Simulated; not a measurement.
Isolated molecules relaxed with PBE0-D4/def2-TZVP; ΔE leaves out vibrations. CBS: MP2 limit from def2 TZ/QZ plus the TZ coupled-cluster correction, frozen cores. This one scheme is used for every species. DFT in def2-TZVPP. B3LYP here is the variant with VWN-RPA as its local correlation; programs differ in this. One conformer a species, not always the lowest.

Consider the cleavage of the Si–Si bond: `N#C[SiH](Cl)[SiH2]F` + `N[SiH2][SiH3]` → `F[SiH2]N[SiH2][SiH3]` + `N#C[SiH2]Cl`.

CCSD(T)/CBS gives -22.8 kcal/mol.

(1) Another level gave -21.2 kcal/mol. Which?
A. CCSD/def2-TZVPP
B. SCS-MP2/def2-TZVPP
C. PBE-D4/def2-TZVPP
D. B3LYP/def2-TZVPP

Largest T1 diagnostic among the species: 0.012.

Answers

(1) D. B3LYP -21.2, CCSD/def2-TZVPP -23.4, PBE-D4 -17.3, SCS-MP2/def2-TZVPP -24.7 kcal/mol.

In def2-TZVPP, CCSD(T) changes the Hartree–Fock value by +2.3 kcal/mol (the triples alone add +0.3 kcal/mol) and MP2 changes it by +0.8 kcal/mol. From PBE to PBE0 (25 % exact exchange), in def2-TZVPP and without D4, ΔE moves by −1.7 kcal/mol.

CCSD(T)/CBS has its own doubt, a few kJ/mol and more with outer-core shells, so smaller differences from it don't rank the levels.

Wall times of runs on species here: CCSD(T)/def2-TZVPP single point (4 runs), 6.5 s to 4.4 min each. They ran on 2 to 4 threads of Arm Neoverse V2 (where recorded), plus one NVIDIA H100 GPU for one of the runs. Some shared hosts and GPUs; development build.
